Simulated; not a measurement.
Level of theory: frozen-core CCSD(T)/cc-pVTZ // B3LYP-D3(BJ)/def2-TZVP run with an electronic-structure code.

Input:
```yaml
crystal:
  periodic: [false, false, false]
  atoms:
    - { symbol: B, position_ang: [1.902686, -0.086724, -0.446961] }
    - { symbol: B, position_ang: [0.345905, -0.011204, -0.221408] }
    - { symbol: C, position_ang: [-1.030861, -0.010202, 0.128037] }
    - { symbol: O, position_ang: [-2.075731, 0.45575, -0.602852] }
    - { symbol: H, position_ang: [2.420831, 0.326074, -1.439757] }
    - { symbol: H, position_ang: [2.610753, -0.567806, 0.386841] }
    - { symbol: H, position_ang: [-1.272822, -0.436945, 1.102953] }
    - { symbol: H, position_ang: [-2.900764, 0.331055, -0.122875] }
basis:
  gaussian: { orbitals: cc-pVTZ }
correlation:
  method: ccsd_t
```

Output:

```
WARN dft: RAYON_NUM_THREADS=2 ignored (pool sized by the plan → 2); use --threads N
Functional definition: HF
1025 factors; integrals over basis functions are off by at most 7.9e-4 eV
mean field evaluation 1: about -4470.6014 eV, gradient 2.9e1 eV
mean field evaluation 2: about -4470.6041 eV, gradient 2.9e1 eV
mean field evaluation 4: about -4472.9787 eV, gradient 4.5e0 eV
mean field evaluation 8: about -4473.0511 eV, gradient 6.8e-4 eV
mean field evaluation 16: about -4473.0485 eV, gradient 2.5e-1 eV
mean field -4473.05105951 eV, -164.3815944942 hartree, gradient 3.0e-6 eV, S^2 0.000000; 0 other end points of the search recorded, 0 dependent functions left out; unrestricted orbitals would lower it
4 core orbitals not correlated
reference -4473.05105951 eV, -164.3815944942 hartree; 10, 10 occupied and 162, 162 virtual orbitals, 1025 factors
second order -15.98700041 eV of doubles, -0.00000000 eV of singles
cycle   1  -16.34482262 eV  change   -3.6e-1 eV  update   1.0e-1
cycle   2  -16.78923687 eV  change   -4.4e-1 eV  update   3.5e-2
cycle   3  -16.91851417 eV  change   -1.3e-1 eV  update   2.3e-2
cycle   4  -16.91207752 eV  change    6.4e-3 eV  update   7.5e-3
cycle   5  -16.90576315 eV  change    6.3e-3 eV  update   4.7e-3
cycle   6  -16.90691377 eV  change   -1.2e-3 eV  update   1.9e-3
cycle   7  -16.90672030 eV  change    1.9e-4 eV  update   8.9e-4
cycle   8  -16.90652797 eV  change    1.9e-4 eV  update   3.7e-4
cycle   9  -16.90671513 eV  change   -1.9e-4 eV  update   1.1e-4
cycle  10  -16.90672982 eV  change   -1.5e-5 eV  update   4.3e-5
cycle  11  -16.90670682 eV  change    2.3e-5 eV  update   1.9e-5
perturbative correction -0.74212340 eV, -0.0272725320 hartree
Total energy: -4490.69988974 eV, -165.0301770421 hartree
```

Cost: roughly 90 core-seconds.
